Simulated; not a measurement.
**Nudged elastic band run: H₇O₅STa**

Input:

```yaml
crystal:
  periodic: [false, false, false]
  atoms:
    - { symbol: Ta, position_ang: [0.020971, -0.273608, -0.296149] }
    - { symbol: O, position_ang: [1.799235, -0.98948, -0.622429] }
    - { symbol: H, position_ang: [2.47009, -0.93163, 0.080935] }
    - { symbol: O, position_ang: [0.498794, -0.219697, 1.666771] }
    - { symbol: H, position_ang: [0.625624, -0.944129, 2.302802] }
    - { symbol: O, position_ang: [-0.48614, -0.576889, -2.10352] }
    - { symbol: H, position_ang: [-0.824542, -1.175938, -2.785919] }
    - { symbol: O, position_ang: [-0.16607, 1.611074, -0.239271] }
    - { symbol: H, position_ang: [-0.08676, 2.216622, 0.549236] }
    - { symbol: O, position_ang: [-1.447123, -1.441826, 0.250879] }
    - { symbol: H, position_ang: [-1.685705, -1.493757, 1.193294] }
    - { symbol: S, position_ang: [0.390947, 2.79999, 2.658247] }
    - { symbol: H, position_ang: [0.507582, 1.421347, 2.502269] }
    - { symbol: H, position_ang: [1.701997, 2.994121, 2.343655] }
basis:
  gaussian: { orbitals: def2-SVP }
hamiltonian:
  xc: pbe
neb:
  order_check: false
  images: 7
  f_tol: 0.05
  max_iterations: 60
  final_atoms:
    - { symbol: Ta, position_ang: [-0.69897204, 0.19830214, 0.66250398] }
    - { symbol: O, position_ang: [2.81627858, 0.07027276, -0.91400981] }
    - { symbol: H, position_ang: [3.17780755, -0.68760931, -0.41599546] }
    - { symbol: O, position_ang: [-0.14774988, -0.41844881, 2.42265681] }
    - { symbol: H, position_ang: [-0.73319979, -1.03422179, 2.90285353] }
    - { symbol: O, position_ang: [0.24544686, -0.1315195, -0.92929943] }
    - { symbol: H, position_ang: [1.26070701, -0.13079432, -1.08486433] }
    - { symbol: O, position_ang: [-2.00503398, 1.60016969, 0.59988699] }
    - { symbol: H, position_ang: [-1.78257981, 2.54130515, 0.48108941] }
    - { symbol: O, position_ang: [-1.93367995, -1.25989917, 0.47882054] }
    - { symbol: H, position_ang: [-2.09473448, -2.11456765, 0.0487444] }
    - { symbol: S, position_ang: [1.21282679, 1.88010734, 1.05302893] }
    - { symbol: H, position_ang: [1.34083597, 1.7263211, 2.39860723] }
    - { symbol: H, position_ang: [2.66094717, 0.75678235, -0.20322279] }
  initial_path:
    images:
      - { positions_ang: [[0.020971, -0.273608, -0.296149], [1.799235, -0.98948, -0.622429], [2.47009, -0.93163, 0.080935], [0.498794, -0.219697, 1.666771], [0.625624, -0.944129, 2.302802], [-0.48614, -0.576889, -2.10352], [-0.824542, -1.175938, -2.785919], [-0.16607, 1.611074, -0.239271], [-0.08676, 2.216622, 0.549236], [-1.447123, -1.441826, 0.250879], [-1.685705, -1.493757, 1.193294], [0.390947, 2.79999, 2.658247], [0.507582, 1.421347, 2.502269], [1.701997, 2.994121, 2.343655]] }
      - { positions_ang: [[0.01078838, -0.20596497, -0.2195042], [1.93648716, -0.76292076, -0.47797105], [2.52413748, -0.85083951, 0.24795641], [0.3812433, -0.15494822, 1.75743017], [0.40711537, -0.92351932, 2.32515251], [-0.38163255, -0.44400922, -2.07977681], [-0.80181031, -1.06705487, -2.66826596], [-0.36719967, 1.65307019, -0.18049481], [-0.42035133, 2.14448838, 0.63376345], [-1.35714933, -1.51056158, 0.20614117], [-1.69301614, -1.54402274, 1.11069381], [0.53606763, 2.64632622, 2.35585289], [0.7276546, 1.50640688, 2.55578298], [1.81656541, 2.50974951, 1.93403944]] }
      - { positions_ang: [[0.00060575, -0.13832194, -0.14285939], [2.07373932, -0.53636151, -0.3335131], [2.57818495, -0.77004902, 0.41497783], [0.26369261, -0.09019944, 1.84808935], [0.18860674, -0.90290964, 2.34750302], [-0.2771251, -0.31112944, -2.05603363], [-0.77907862, -0.95817174, -2.55061293], [-0.56832934, 1.69506638, -0.12171863], [-0.75394267, 2.07235477, 0.71829091], [-1.26717566, -1.57929715, 0.16140335], [-1.70032727, -1.59428849, 1.02809362], [0.68118825, 2.49266244, 2.05345877], [0.94772721, 1.59146675, 2.60929697], [1.93113382, 2.02537803, 1.52442387]] }
      - { positions_ang: [[-0.00957687, -0.07067891, -0.06621459], [2.21099148, -0.30980227, -0.18905515], [2.63223243, -0.68925852, 0.58199924], [0.14614191, -0.02545065, 1.93874852], [-0.02990189, -0.88229996, 2.36985354], [-0.17261764, -0.17824966, -2.03229044], [-0.75634692, -0.84928861, -2.43295989], [-0.76945901, 1.73706257, -0.06294244], [-1.087534, 2.00022115, 0.80281836], [-1.177202, -1.64803273, 0.11666552], [-1.70763841, -1.64455423, 0.94549342], [0.82630888, 2.33899865, 1.75106466], [1.16779981, 1.67652663, 2.66281095], [2.04570223, 1.54100654, 1.11480831]] }
      - { positions_ang: [[-0.01975949, -0.00303588, 0.01043022], [2.34824363, -0.08324302, -0.04459721], [2.6862799, -0.60846803, 0.74902066], [0.02859121, 0.03929813, 2.02940769], [-0.24841052, -0.86169028, 2.39220405], [-0.06811019, -0.04536988, -2.00854726], [-0.73361523, -0.74040548, -2.31530686], [-0.97058867, 1.77905876, -0.00416625], [-1.42112533, 1.92808753, 0.88734581], [-1.08722833, -1.7167683, 0.07192769], [-1.71494954, -1.69481998, 0.86289323], [0.9714295, 2.18533487, 1.44867054], [1.38787241, 1.76158651, 2.71632493], [2.16027065, 1.05663505, 0.70519275]] }
      - { positions_ang: [[-0.18956263, 0.04729863, 0.17344866], [2.46525237, -0.04486408, -0.26195036], [2.80916182, -0.62825335, 0.45776663], [-0.01549406, -0.07513861, 2.12771997], [-0.36960784, -0.90482316, 2.51986642], [0.01027907, -0.06690728, -1.7387353], [-0.23503467, -0.58800269, -2.00769623], [-1.2292, 1.73433649, 0.14684706], [-1.51148895, 2.08139194, 0.78578171], [-1.29884123, -1.60255102, 0.1736509], [-1.80989578, -1.79975689, 0.65935602], [1.03177882, 2.10902799, 1.34976014], [1.3761133, 1.75277016, 2.63689551], [2.28543978, 0.98167187, 0.47808886]] }
      - { positions_ang: [[-0.35936576, 0.09763313, 0.3364671], [2.58226111, -0.00648513, -0.47930351], [2.93204373, -0.64803867, 0.1665126], [-0.05957933, -0.18957534, 2.22603225], [-0.49080515, -0.94795603, 2.64752879], [0.08866833, -0.08844469, -1.46892335], [0.26354589, -0.4355999, -1.70008559], [-1.48781133, 1.68961423, 0.29786037], [-1.60185257, 2.23469634, 0.68421761], [-1.51045414, -1.48833374, 0.27537411], [-1.90484201, -1.90469381, 0.45581882], [1.09212814, 2.0327211, 1.25084974], [1.36435419, 1.7439538, 2.55746608], [2.41060891, 0.9067087, 0.25098498]] }
      - { positions_ang: [[-0.5291689, 0.14796764, 0.49948554], [2.69926985, 0.03189382, -0.69665666], [3.05492564, -0.66782399, -0.12474143], [-0.10366461, -0.30401207, 2.32434453], [-0.61200247, -0.99108891, 2.77519116], [0.1670576, -0.10998209, -1.19911139], [0.76212645, -0.28319711, -1.39247496], [-1.74642265, 1.64489196, 0.44887368], [-1.69221619, 2.38800075, 0.58265351], [-1.72206704, -1.37411645, 0.37709733], [-1.99978825, -2.00963073, 0.25228161], [1.15247747, 1.95641422, 1.15193934], [1.35259508, 1.73513745, 2.47803665], [2.53577804, 0.83174552, 0.0238811]] }
      - { positions_ang: [[-0.69897204, 0.19830214, 0.66250398], [2.81627858, 0.07027276, -0.91400981], [3.17780755, -0.68760931, -0.41599546], [-0.14774988, -0.41844881, 2.42265681], [-0.73319979, -1.03422179, 2.90285353], [0.24544686, -0.1315195, -0.92929943], [1.26070701, -0.13079432, -1.08486433], [-2.00503398, 1.60016969, 0.59988699], [-1.78257981, 2.54130515, 0.48108941], [-1.93367995, -1.25989917, 0.47882054], [-2.09473448, -2.11456765, 0.0487444], [1.21282679, 1.88010734, 1.05302893], [1.34083597, 1.7263211, 2.39860723], [2.66094717, 0.75678235, -0.20322279]] }
```

Launched with:

```bash
$ dft run input.yaml --threads 4 --pin off --max-ram 5120MiB --backend cpu --events-out ev --progress --plain --runs-dir out
```

Output, in part (warnings, iteration lines):

```
NEB end point (image 0): max|allowed force component| = 2.225e-2 eV/Å (the criterion of neb.relax_end_points is 1.000e-2)
NEB end point (image 8): max|allowed force component| = 2.492e-2 eV/Å (the criterion of neb.relax_end_points is 1.000e-2)
NEB iter   1: max|band force component| = 1.884e2 eV/Å  barrier→ = 48.2131 eV  barrier← = 48.0666 eV  Δτ_max = 0.2000 Å  (311 SCF iters)
NEB iter   2: max|band force component| = 2.354e1 eV/Å  barrier→ = 4.7955 eV  barrier← = 4.6490 eV  Δτ_max = 0.2000 Å  (278 SCF iters)
NEB iter   3: max|band force component| = 1.517e1 eV/Å  barrier→ = 2.9670 eV  barrier← = 2.8204 eV  Δτ_max = 0.2000 Å  (262 SCF iters)
NEB iter   4: max|band force component| = 5.312e0 eV/Å  barrier→ = 1.2245 eV  barrier← = 1.0780 eV  Δτ_max = 0.2000 Å  (256 SCF iters)
NEB iter   5: max|band force component| = 1.880e0 eV/Å  barrier→ = 0.7541 eV  barrier← = 0.6076 eV  Δτ_max = 0.2000 Å  (254 SCF iters)
NEB iter   6: max|band force component| = 1.436e0 eV/Å  barrier→ = 0.6778 eV  barrier← = 0.5312 eV  Δτ_max = 0.2000 Å  (244 SCF iters)
NEB iter   7: max|band force component| = 6.739e0 eV/Å  barrier→ = 1.3728 eV  barrier← = 1.2262 eV  Δτ_max = 0.1009 Å  (234 SCF iters)
NEB iter   8: max|band force component| = 1.642e0 eV/Å  barrier→ = 0.6931 eV  barrier← = 0.5465 eV  Δτ_max = 0.2000 Å  (243 SCF iters)
NEB iter   9: max|band force component| = 8.256e-1 eV/Å  barrier→ = 0.5564 eV  barrier← = 0.4098 eV  Δτ_max = 0.2000 Å  (242 SCF iters)
NEB iter  10: max|band force component| = 1.704e0 eV/Å  barrier→ = 0.5082 eV  barrier← = 0.3616 eV  Δτ_max = 0.1019 Å  (251 SCF iters)
NEB iter  11: max|band force component| = 7.817e-1 eV/Å  barrier→ = 0.4325 eV  barrier← = 0.2859 eV  Δτ_max = 0.2000 Å  (241 SCF iters)
NEB iter  12: max|band force component| = 8.193e-1 eV/Å  barrier→ = 0.3014 eV  barrier← = 0.1549 eV  Δτ_max = 0.1005 Å  (242 SCF iters)
NEB iter  13: max|band force component| = 6.984e-1 eV/Å  barrier→ = 0.2467 eV  barrier← = 0.1002 eV  Δτ_max = 0.1011 Å  (236 SCF iters)
NEB iter  14: max|band force component| = 3.989e-1 eV/Å  barrier→ = 0.2219 eV  barrier← = 0.0753 eV  CI = image 5  Δτ_max = 0.1003 Å  (231 SCF iters)
NEB iter  15: max|band force component| = 2.419e-1 eV/Å  barrier→ = 0.2267 eV  barrier← = 0.0801 eV  CI = image 5  Δτ_max = 0.1002 Å  (229 SCF iters)
NEB iter  16: max|band force component| = 2.112e-1 eV/Å  barrier→ = 0.2488 eV  barrier← = 0.1022 eV  CI = image 5  Δτ_max = 0.1000 Å  (229 SCF iters)
NEB iter  17: max|band force component| = 4.644e-1 eV/Å  barrier→ = 0.2569 eV  barrier← = 0.1103 eV  CI = image 5  Δτ_max = 0.0504 Å  (228 SCF iters)
NEB iter  18: max|band force component| = 3.305e-1 eV/Å  barrier→ = 0.2535 eV  barrier← = 0.1069 eV  CI = image 5  Δτ_max = 0.0501 Å  (220 SCF iters)
NEB iter  19: max|band force component| = 3.458e-1 eV/Å  barrier→ = 0.2456 eV  barrier← = 0.0990 eV  CI = image 5  Δτ_max = 0.0500 Å  (224 SCF iters)
NEB iter  20: max|band force component| = 4.335e-1 eV/Å  barrier→ = 0.2357 eV  barrier← = 0.0891 eV  CI = image 5  Δτ_max = 0.1002 Å  (223 SCF iters)
NEB iter  21: max|band force component| = 4.848e-1 eV/Å  barrier→ = 0.2205 eV  barrier← = 0.0739 eV  CI = image 7  Δτ_max = 0.2000 Å  (223 SCF iters)
NEB iter  22: max|band force component| = 7.224e-1 eV/Å  barrier→ = 0.4249 eV  barrier← = 0.2784 eV  CI = image 5  Δτ_max = 0.1987 Å  (242 SCF iters)
NEB iter  23: max|band force component| = 7.086e-1 eV/Å  barrier→ = 0.3053 eV  barrier← = 0.1587 eV  CI = image 5  Δτ_max = 0.1982 Å  (227 SCF iters)
NEB iter  24: max|band force component| = 9.268e-1 eV/Å  barrier→ = 0.2675 eV  barrier← = 0.1210 eV  CI = image 5  Δτ_max = 0.2000 Å  (235 SCF iters)
NEB iter  25: max|band force component| = 7.859e-1 eV/Å  barrier→ = 0.2366 eV  barrier← = 0.0900 eV  CI = image 5  Δτ_max = 0.1992 Å  (232 SCF iters)
NEB iter  26: max|band force component| = 6.794e-1 eV/Å  barrier→ = 0.3137 eV  barrier← = 0.1671 eV  CI = image 5  Δτ_max = 0.1999 Å  (233 SCF iters)
NEB iter  27: max|band force component| = 7.723e-1 eV/Å  barrier→ = 0.3085 eV  barrier← = 0.1619 eV  CI = image 5  Δτ_max = 0.2000 Å  (225 SCF iters)
NEB iter  28: max|band force component| = 7.989e-1 eV/Å  barrier→ = 0.3085 eV  barrier← = 0.1620 eV  CI = image 5  Δτ_max = 0.1979 Å  (243 SCF iters)
NEB iter  29: max|band force component| = 1.132e0 eV/Å  barrier→ = 0.2481 eV  barrier← = 0.1015 eV  CI = image 7  Δτ_max = 0.1979 Å  (241 SCF iters)
NEB iter  30: max|band force component| = 9.495e-1 eV/Å  barrier→ = 0.4823 eV  barrier← = 0.3357 eV  CI = image 5  Δτ_max = 0.2000 Å  (247 SCF iters)
NEB iter  31: max|band force component| = 5.657e-1 eV/Å  barrier→ = 0.3322 eV  barrier← = 0.1857 eV  CI = image 5  Δτ_max = 0.1995 Å  (238 SCF iters)
NEB iter  32: max|band force component| = 4.298e-1 eV/Å  barrier→ = 0.2632 eV  barrier← = 0.1166 eV  CI = image 5  Δτ_max = 0.2000 Å  (247 SCF iters)
NEB iter  33: max|band force component| = 8.170e-1 eV/Å  barrier→ = 0.2542 eV  barrier← = 0.1076 eV  CI = image 5  Δτ_max = 0.1022 Å  (246 SCF iters)
NEB iter  34: max|band force component| = 1.862e0 eV/Å  barrier→ = 0.2478 eV  barrier← = 0.1012 eV  CI = image 7  Δτ_max = 0.1009 Å  (232 SCF iters)
NEB iter  35: max|band force component| = 2.062e0 eV/Å  barrier→ = 0.2478 eV  barrier← = 0.1013 eV  CI = image 7  Δτ_max = 0.1994 Å  (242 SCF iters)
NEB iter  36: max|band force component| = 1.374e0 eV/Å  barrier→ = 0.5864 eV  barrier← = 0.4398 eV  CI = image 5  Δτ_max = 0.1978 Å  (246 SCF iters)
NEB iter  37: max|band force component| = 1.012e0 eV/Å  barrier→ = 0.4482 eV  barrier← = 0.3017 eV  CI = image 5  Δτ_max = 0.2000 Å  (238 SCF iters)
NEB iter  38: max|band force component| = 1.966e0 eV/Å  barrier→ = 0.2696 eV  barrier← = 0.1231 eV  CI = image 7  Δτ_max = 0.2000 Å  (243 SCF iters)
NEB iter  39: max|band force component| = 1.265e0 eV/Å  barrier→ = 0.5376 eV  barrier← = 0.3911 eV  CI = image 5  Δτ_max = 0.1969 Å  (250 SCF iters)
NEB iter  40: max|band force component| = 8.873e-1 eV/Å  barrier→ = 0.4369 eV  barrier← = 0.2903 eV  CI = image 5  Δτ_max = 0.2000 Å  (242 SCF iters)
NEB iter  41: max|band force component| = 5.609e-1 eV/Å  barrier→ = 0.3030 eV  barrier← = 0.1565 eV  CI = image 5  Δτ_max = 0.1998 Å  (243 SCF iters)
NEB iter  42: max|band force component| = 1.712e0 eV/Å  barrier→ = 0.2648 eV  barrier← = 0.1182 eV  CI = image 7  Δτ_max = 0.1006 Å  (241 SCF iters)
NEB iter  43: max|band force component| = 8.007e-1 eV/Å  barrier→ = 0.3152 eV  barrier← = 0.1686 eV  CI = image 5  Δτ_max = 0.2000 Å  (233 SCF iters)
NEB iter  44: max|band force component| = 7.325e-1 eV/Å  barrier→ = 0.2427 eV  barrier← = 0.0961 eV  CI = image 5  Δτ_max = 0.1997 Å  (226 SCF iters)
NEB iter  45: max|band force component| = 6.023e-1 eV/Å  barrier→ = 0.2775 eV  barrier← = 0.1309 eV  CI = image 5  Δτ_max = 0.1997 Å  (238 SCF iters)
NEB iter  46: max|band force component| = 2.041e0 eV/Å  barrier→ = 0.2331 eV  barrier← = 0.0866 eV  CI = image 7  Δτ_max = 0.1956 Å  (238 SCF iters)
NEB iter  47: max|band force component| = 1.005e0 eV/Å  barrier→ = 0.4248 eV  barrier← = 0.2782 eV  CI = image 5  Δτ_max = 0.2000 Å  (245 SCF iters)
NEB iter  48: max|band force component| = 1.244e0 eV/Å  barrier→ = 0.2730 eV  barrier← = 0.1264 eV  CI = image 7  Δτ_max = 0.2000 Å  (247 SCF iters)
NEB iter  49: max|band force component| = 1.115e0 eV/Å  barrier→ = 0.5308 eV  barrier← = 0.3842 eV  CI = image 5  Δτ_max = 0.2000 Å  (246 SCF iters)
NEB iter  50: max|band force component| = 6.506e-1 eV/Å  barrier→ = 0.2950 eV  barrier← = 0.1484 eV  CI = image 5  Δτ_max = 0.2000 Å  (249 SCF iters)
NEB iter  51: max|band force component| = 2.081e0 eV/Å  barrier→ = 0.2471 eV  barrier← = 0.1006 eV  CI = image 7  Δτ_max = 0.2000 Å  (245 SCF iters)
NEB iter  52: max|band force component| = 1.141e0 eV/Å  barrier→ = 0.4598 eV  barrier← = 0.3132 eV  CI = image 5  Δτ_max = 0.2000 Å  (253 SCF iters)
NEB iter  53: max|band force component| = 1.354e0 eV/Å  barrier→ = 0.2124 eV  barrier← = 0.0658 eV  CI = image 7  Δτ_max = 0.2000 Å  (235 SCF iters)
NEB iter  54: max|band force component| = 8.184e-1 eV/Å  barrier→ = 0.3743 eV  barrier← = 0.2278 eV  CI = image 5  Δτ_max = 0.2000 Å  (244 SCF iters)
NEB iter  55: max|band force component| = 8.187e-1 eV/Å  barrier→ = 0.4917 eV  barrier← = 0.3451 eV  CI = image 5  Δτ_max = 0.1003 Å  (233 SCF iters)
NEB iter  56: max|band force component| = 6.347e-1 eV/Å  barrier→ = 0.4419 eV  barrier← = 0.2953 eV  CI = image 5  Δτ_max = 0.2000 Å  (235 SCF iters)
NEB iter  57: max|band force component| = 6.653e-1 eV/Å  barrier→ = 0.2682 eV  barrier← = 0.1216 eV  CI = image 5  Δτ_max = 0.2000 Å  (246 SCF iters)
NEB iter  58: max|band force component| = 1.080e0 eV/Å  barrier→ = 0.2035 eV  barrier← = 0.0569 eV  CI = image 7  Δτ_max = 0.1017 Å  (242 SCF iters)
NEB iter  59: max|band force component| = 1.295e0 eV/Å  barrier→ = 0.2615 eV  barrier← = 0.1149 eV  CI = image 5  Δτ_max = 0.1006 Å  (237 SCF iters)
NEB iter  60: max|band force component| = 1.150e0 eV/Å  barrier→ = 0.2181 eV  barrier← = 0.0715 eV  CI = image 5  Δτ_max = 0.2000 Å  (233 SCF iters)
Error: NEB band did not converge after 60 iterations: max|band force component| = 1.15e0 eV/Å (threshold 5.0e-2); raise `neb.max_iterations` in a new run, which can start from the last band evaluated (`neb.initial_path`, with `crystal.atoms` and `neb.final_atoms` set to its first and last images), …
```

The run ended unconverged. The band didn't meet its force threshold, so its energies are provisional: the largest band force was still 1.15 eV/Å, and over the last iterations the top moved between 0.20 and 0.26 eV. Neighbouring images lie up to 3.0 Å apart, so the band is torn or far too coarse. Inner images lie below an end point, which means an intermediate or an end that isn't the lowest structure nearby. The orbitals stay closed-shell, which can raise the energy where a bond breaks towards radicals; this wasn't checked here.

Final band (atoms are numbered from 1 in the order of the input):

```tsv
image	path coordinate (Å)	energy (kcal/mol)	Ta1–O2 (Å)	S12–H14 (Å)	Ta1–S12 (Å)
0	0.00	0.0	1.94	1.36	4.28
1	2.97	0.6	1.96	1.36	4.05
2	5.95	-0.9	1.99	1.39	4.22
3	8.92	2.7	1.97	1.37	3.91
4	11.89	3.2	2.01	1.38	3.74
5	14.87	5.0	2.36	2.09	2.67
6	17.56	2.3	2.35	2.18	2.62
7	20.23	5.0	3.41	2.31	2.56
8	22.75	3.4	3.85	2.22	2.58
```

Time of the run: 17 min on 4 threads of Arm Neoverse V2, on a shared host, peak memory 0.24 GiB.
